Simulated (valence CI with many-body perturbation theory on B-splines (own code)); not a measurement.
# Level structure of Hs102+

Method: configuration interaction combined with many-body perturbation theory (CI+MBPT): four valence electrons over a frozen Dirac-Fock core [He], a basis of 11 s, 11 p, 9 d, 7 f, 5 g, 2 h, 1 i functions for each j, with the one-electron correlation potential Σ1 (screened to all orders), the two-electron term Σ2, the three-electron term Σ3, Breit, model QED; selected single and double excitations, second order for the rest (own B-spline code, finite nucleus).

No measured spectrum was set against this ion. As an estimate, large intervals hold to a few tenths of a per cent, small ones and those within an open d or f shell to about a per cent. Among the levels kept, up to 270 cm⁻¹ of a level comes from second order outside the variational space, and about a tenth of that is noise between levels of different J, which matters for small intervals.

Levels 1 to 39 of 39, with energies above the lowest level, (2s^2 2p1/2^2) J=0. "Leading %" is the weight of the configuration and term that name the level; weights of strongly mixed levels are sums over their largest components and can fall short. In the jj column 3d3/2^4 stands for four electrons in 3d with j = 3/2. Lifetimes count E1, E2, E3, M1 and M2 decay at the calculated energies, and are blank where another channel may lead or the interval is too uncertain; long ones can be off by a factor of two.

| No. | Configuration | Term | J | E (eV) | Leading % | g | Lifetime | Leading jj |
| --- | --- | --- | --- | --- | --- | --- | --- | --- |
| 1 | 2s2 2p2 | 3P | 0 | 0 | 67 |  |  | 2s^2 2p1/2^2 (100 %) |
| 2 | 2s2 2p2 | 3P | 1 | 9157 | 100 | 1.432 | 250 fs | 2s^2 2p1/2 2p3/2 (100 %) |
| 3 | 2s2 2p2 | 1D | 2 | 9168 | 66 | 1.076 | 8.23 ps | 2s^2 2p1/2 2p3/2 (100 %) |
| 4 | 2s 2p3 | 3P° | 2 | 9710 | 50 | 1.417 | 10.1 ps | 2s 2p1/2^2 2p3/2 (100 %) |
| 5 | 2s 2p3 | 1P° | 1 | 9866 | 33 | 1.092 | 1.26 fs | 2s 2p1/2^2 2p3/2 (100 %) |
| 6 | 2s2 2p2 | 3P | 2 | 18432 | 66 | 1.251 | 76.2 fs | 2s^2 2p3/2^2 (99 %) |
| 7 | 2s2 2p2 | 1S | 0 | 18546 | 66 |  | 73.9 fs | 2s^2 2p3/2^2 (99 %) |
| 8 | 2s 2p3 | 5S° | 2 | 18845 | 51 | 1.507 | 4.98 fs | 2s 2p1/2 2p3/2^2 (100 %) |
| 9 | 2s 2p3 | 3D° | 3 | 18884 | 100 | 1.238 | 5.29 fs | 2s 2p1/2 2p3/2^2 (100 %) |
| 10 | 2s 2p3 | 3P° | 0 | 19029 | 100 |  | 1.64 fs | 2s 2p1/2 2p3/2^2 (100 %) |
| 11 | 2s 2p3 | 1D° | 2 | 19063 | 74 | 0.992 | 839 as | 2s 2p1/2 2p3/2^2 (100 %) |
| 12 | 2s 2p3 | 3S° | 1 | 19065 | 53 | 1.272 | 839 as | 2s 2p1/2 2p3/2^2 (100 %) |
| 13 | 2s 2p3 | 3P° | 1 | 19071 | 64 | 1.212 | 1.55 fs | 2s 2p1/2 2p3/2^2 (100 %) |
| 14 | 2p4 | 3P | 2 | 19649 | 66 | 1.255 | 857 as | 2p1/2^2 2p3/2^2 (99 %) |
| 15 | 2p4 | 1S | 0 | 19764 | 66 |  | 826 as | 2p1/2^2 2p3/2^2 (99 %) |
| 16 | 2s2 2p 3s | 3P° | 0 | 27379 | 100 |  | 548 as | 2s^2 2p1/2 3s (100 %) |
| 17 | 2s2 2p 3s | 3P° | 1 | 27381 | 67 | 1.245 | 479 as | 2s^2 2p1/2 3s (100 %) |
| 18 | 2s2 2p 3p | 3D | 1 | 27526 | 74 | 0.576 | 33.6 fs | 2s^2 2p1/2 3p1/2 (100 %) |
| 19 | 2s2 2p 3p | 3P | 0 | 27637 | 66 |  | 16.7 fs | 2s^2 2p1/2 3p1/2 (98 %) |
| 20 | 2s 2p2 3s | 5P | 1 | 27903 | 38 | 1.923 | 546 as | 2s 2p1/2^2 3s (100 %) |
| 21 | 2s 2p2 3s | 3P | 0 | 27985 | 66 |  | 574 as | 2s 2p1/2^2 3s (98 %) |
| 22 | 2s 2p2 3p | 3P° | 1 | 28070 | 33 | 1.255 | 312 as | 2s 2p1/2^2 3p1/2 (100 %) |
| 23 | 2s 2p2 3p | 3P° | 0 | 28078 | 55 |  | 27.9 fs | 2s 2p1/2^2 3p1/2 (100 %) |
| 24 | 2s 2p3 | 3P° | 2 | 28236 | 50 | 1.403 | 1.67 fs | 2s 2p3/2^3 (100 %) |
| 25 | 2s 2p3 | 1P° | 1 | 28392 | 34 | 1.102 | 701 as | 2s 2p3/2^3 (100 %) |
| 26 | 2p4 | 3P | 1 | 28879 | 100 | 1.432 | 557 as | 2p1/2 2p3/2^3 (100 %) |
| 27 | 2p4 | 1D | 2 | 28890 | 67 | 1.073 | 564 as | 2p1/2 2p3/2^3 (100 %) |
| 28 | 2s2 2p 3p | 3D | 2 | 30278 | 50 | 1.108 | 7.85 fs | 2s^2 2p1/2 3p3/2 (100 %) |
| 29 | 2s2 2p 3p | 3P | 1 | 30281 | 50 | 1.488 | 8.59 fs | 2s^2 2p1/2 3p3/2 (100 %) |
| 30 | 2s2 2p 3d | 3F° | 2 | 30382 | 75 | 0.707 | 763 as | 2s^2 2p1/2 3d3/2 (100 %) |
| 31 | 2s2 2p 3d | 3D° | 1 | 30409 | 50 | 0.820 | 83.0 as | 2s^2 2p1/2 3d3/2 (100 %) |
| 32 | 2s 2p2 3p | 3P° | 2 | 30803 | 38 | 1.446 | 5.67 fs | 2s 2p1/2^2 3p3/2 (99 %) |
| 33 | 2s 2p2 3p | 3D° | 1 | 30819 | 28 | 1.148 | 658 as | 2s 2p1/2^2 3p3/2 (100 %) |
| 34 | 2s 2p2 3d | 3D | 1 | 30911 | 49 | 0.480 | 796 as | 2s 2p1/2^2 3d3/2 (100 %) |
| 35 | 2s 2p2 3d | 3D | 2 | 30913 | 30 | 1.050 | 696 as | 2s 2p1/2^2 3d3/2 (100 %) |
| 36 | 2s2 2p 3d | 3F° | 3 | 30971 | 45 | 1.063 | 137 as | 2s^2 2p1/2 3d5/2 (100 %) |
| 37 | 2s2 2p 3d | 3P° | 2 | 30971 | 48 | 1.274 | 136 as | 2s^2 2p1/2 3d5/2 (99 %) |
| 38 | 2s 2p2 3d | 3D | 3 | 31484 | 40 | 1.289 | 137 as | 2s 2p1/2^2 3d5/2 (100 %) |
| 39 | 2s 2p2 3d | 3D | 2 | 31508 | 27 | 1.043 | 135 as | 2s 2p1/2^2 3d5/2 (100 %) |

The ionisation energy to 2s2 2p 2P°_1/2 of the next ion comes out as 47311 eV (NIST: 47300 ± 500 eV (theoretical)). All 39 levels together are meant to be complete up to 36445 eV.

Run time: the run behind this needed 2.8 min of wall time on one thread of Arm Neoverse V2. The host was shared, so the time is rough.
